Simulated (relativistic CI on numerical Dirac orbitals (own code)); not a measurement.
## Calculated levels, Th⁶⁹⁺

Calculated at this level of theory: Dirac-Coulomb-Breit CI, KLI orbitals optimised for each configuration, a model potential for QED, unscaled Slater integrals (own radial code, finite nucleus).

Configurations in the expansion (outside the closed core [Ne]): 3s2.3p6.3d3, 3s2.3p5.3d4, 3s.3p6.3d4, 3s2.3p6.3d2.4s, 3s2.3p6.3d2.4p, 3s2.3p6.3d2.4d, 3s2.3p5.3d3.4s, 3s2.3p6.3d2.4f, 3s2.3p5.3d3.4p, 3s.3p6.3d3.4s, 3s2.3p6.3d.4s.4p, 3p6.3d4.4p, 3s2.3p6.3d2.5s, 3s.3p6.3d3.4p, 3s2.3p6.3d2.5p, 3s2.3p6.3d.4p.4d, 3s2.3p6.3d2.5d, 3s2.3p6.3d2.5f, 3s2.3p6.3d2.5g, 3s2.3p6.3d2.6s, 3s.3p6.3d2.4s.4p, 3p6.3d5, 3p5.3d6, 3p5.3d5.4s, 3s2.3p6.3d.4s2, 3s2.3p6.4s2.4p, 3s2.3p6.4s2.4d, 3p6.3d4.4s, 3p5.3d4.4s2, 3s2.3p6.3d.4s.4d, 3s2.3p6.4s.4p.4d, 3s2.3p6.4s.4d2, 3s2.3p5.3d.4s2.4d, 3s2.3p6.3d.4p2, 3s2.3p6.4s.4p2, 3s2.3p6.4p3, 3s2.3p6.4p2.4d, 3s2.3p5.3d.4s.4p2, 3s2.3p6.3d.4d2, 3s2.3p6.4p.4d2, 3s2.3p6.4d3, 3s2.3p5.3d.4s.4d2, 3s.3p6.3d2.4s2, 3s.3p6.3d.4s2.4p, 3s.3p6.3d.4s2.4d. Double excitations out of closed p, d and f shells are left out; levels of such configurations are missing from the list, as are those of other unlisted configurations, and high levels can miss mixing partners. These lack a partner that the ground configuration has and come out too high: 3s2.3p5.3d3.4p.

The lowest level is 3s2.3p6.3d3 2D_3/2, with 43 % of that term; Hund's rules for 3s2.3p6.3d3 give 4F with J = 3/2, of which the calculation keeps J, while another term leads.

| No. | Configuration | Term | J | E (eV) | % | Landé g | Lifetime (s) |
| --- | --- | --- | --- | --- | --- | --- | --- |
| 1 | 3s2.3p6.3d3 | 2D | 3/2 | 0.000 | 43 | 0.746 |  |
| 2 | 3s2.3p6.3d3 | 4F | 5/2 | 174.117 | 78 | 1.051 | 1.70e-08 |
| 3 | 3s2.3p6.3d3 | 4P | 3/2 | 182.041 | 38 | 1.141 | 2.17e-08 |
| 4 | 3s2.3p6.3d3 | 2H | 9/2 | 185.568 | 50 | 1.013 |  |
| 5 | 3s2.3p6.3d3 | 2G | 7/2 | 187.140 | 51 | 1.019 | 3.40e-05 |
| 6 | 3s2.3p6.3d3 | 4P | 1/2 | 189.226 | 55 | 1.760 | 5.90e-08 |
| 7 | 3s2.3p6.3d3 | 2D | 5/2 | 222.101 | 52 | 1.191 | 2.69e-07 |
| 8 | 3s2.3p6.3d3 | 4F | 7/2 | 359.051 | 72 | 1.127 | 1.02e-08 |
| 9 | 3s2.3p6.3d3 | 4F | 9/2 | 365.063 | 48 | 1.118 | 1.71e-08 |
| 10 | 3s2.3p6.3d3 | 4P | 3/2 | 373.125 | 40 | 1.082 | 9.29e-09 |
| 11 | 3p5.3d4(3P) | 4D° | 3/2 | 374.369 | 20 | 1.367 | 4.15e-11 |
| 12 | 3s2.3p6.3d3 | 2H | 11/2 | 376.482 | 100 | 1.072 | 4.59e-08 |
| 13 | 3s2.3p6.3d3 | 2P | 1/2 | 376.990 | 55 | 1.542 | 1.38e-08 |
| 14 | 3s2.3p6.3d3 | 4P | 5/2 | 377.589 | 45 | 1.318 | 1.63e-08 |
| 15 | 3s2.3p6.3d3 | 2F | 7/2 | 389.692 | 74 | 1.067 | 3.58e-08 |
| 16 | 3s2.3p6.3d3 | 2F | 5/2 | 391.174 | 48 | 1.068 | 2.65e-08 |
| 17 | 3s2.3p6.3d3 | 2D | 3/2 | 419.476 | 85 | 0.841 | 2.15e-08 |
| 18 | 3p5.3d4(3P) | 4D° | 5/2 | 540.058 | 29 | 1.444 | 3.66e-11 |
| 19 | 3p5.3d4(5D) | 4P° | 1/2 | 550.243 | 27 | 1.700 | 1.81e-11 |
| 20 | 3s2.3p6.3d3 | 2G | 9/2 | 550.959 | 47 | 1.166 | 9.09e-09 |
| 21 | 3p5.3d4(3P) | 2D° | 3/2 | 551.393 | 25 | 1.305 | 5.42e-11 |
| 22 | 3p5.3d4(3F) | 4F° | 9/2 | 553.026 | 27 | 1.165 | 4.66e-11 |
| 23 | 3p5.3d4(1D) | 2F° | 7/2 | 553.817 | 26 | 1.184 | 3.73e-11 |
| 24 | 3p5.3d4(1G) | 2H° | 11/2 | 557.059 | 30 | 1.124 | 7.55e-11 |
| 25 | 3s2.3p5.3d4 | 2F° | 7/2 | 561.961 | 20 | 1.112 | 3.02e-11 |
| 26 | 3s2.3p5.3d4 | 2D° | 5/2 | 569.529 | 23 | 1.049 | 2.47e-11 |
| 27 | 3s2.3p6.3d3 | 2P | 3/2 | 569.983 | 46 | 1.160 | 8.80e-09 |
| 28 | 3p5.3d4(3F) | 4D° | 3/2 | 575.508 | 21 | 1.351 | 2.60e-11 |
| 29 | 3p5.3d4(3F) | 4D° | 5/2 | 579.215 | 24 | 1.233 | 5.29e-11 |
| 30 | 3p5.3d4(3F) | 2G° | 9/2 | 579.713 | 32 | 1.105 | 8.90e-11 |
| 31 | 3s2.3p6.3d3 | 2D | 5/2 | 583.278 | 57 | 1.166 | 7.97e-09 |
| 32 | 3p5.3d4(3D) | 2F° | 7/2 | 585.171 | 24 | 1.122 | 5.51e-11 |
| 33 | 3p5.3d4(5D) | 4D° | 1/2 | 607.432 | 41 | 0.549 | 3.70e-13 |
| 34 | 3p5.3d4(1G) | 2F° | 5/2 | 613.489 | 40 | 0.858 | 3.15e-13 |
| 35 | 3p5.3d4(1F) | 2D° | 3/2 | 622.760 | 40 | 0.820 | 2.76e-13 |
| 36 | 3p5.3d4(5D) | 6D° | 7/2 | 719.205 | 30 | 1.368 | 1.89e-11 |
| 37 | 3p5.3d4(5D) | 6D° | 9/2 | 720.030 | 28 | 1.238 | 4.86e-11 |
| 38 | 3p5.3d4(3F) | 4G° | 11/2 | 727.214 | 32 | 1.186 | 4.82e-11 |
| 39 | 3p5.3d4(5D) | 4P° | 1/2 | 727.376 | 31 | 1.549 | 4.38e-11 |
| 40 | 3p5.3d4(5D) | 4F° | 3/2 | 727.940 | 23 | 1.353 | 1.29e-11 |
| 41 | 3p5.3d4(5D) | 6P° | 5/2 | 731.412 | 23 | 1.341 | 3.60e-11 |
| 42 | 3p5.3d4(3H) | 4I° | 13/2 | 732.244 | 46 | 1.137 | 5.06e-11 |
| 43 | 3p5.3d4(1I) | 2K° | 15/2 | 735.165 | 55 | 1.107 | 2.05e-04 |
| 44 | 3s2.3p5.3d4 | 4F° | 7/2 | 736.145 | 22 | 1.065 | 1.17e-11 |
| 45 | 3p5.3d4(3G) | 4G° | 11/2 | 736.397 | 31 | 1.131 | 8.64e-11 |

Energies count from the lowest computed level; ° marks odd parity; lifetimes are radiative, by E1, M1, E2, M2, E3 decay to levels of this space only; some are left blank where a channel outside the calculation adds to the decay or the decay crosses a small, uncertain gap. Percentages are summed over parent terms; the parents shown are those of the largest component, closed shells are left out there.

The mean weight of the leading LS term, summed over parents, in these 45 levels is 41 %, and that of the leading jj configuration (from the same eigenvectors) 99 %, so jj coupling describes them better and the LS labels are nominal.

At this charge energies of transitions that change n are usually good to better than 1 %, and those within a shell (Δn = 0) to a few per cent.

LS names give the leading component of a level, which can be under half, so a name can repeat, a term be missing and a line seem to break the LS rules.

Cost: the calculation behind this needed 6.3 s on one thread of AMD EPYC 7R43 (Zen 3). The host was shared with other jobs, which can slow a run.
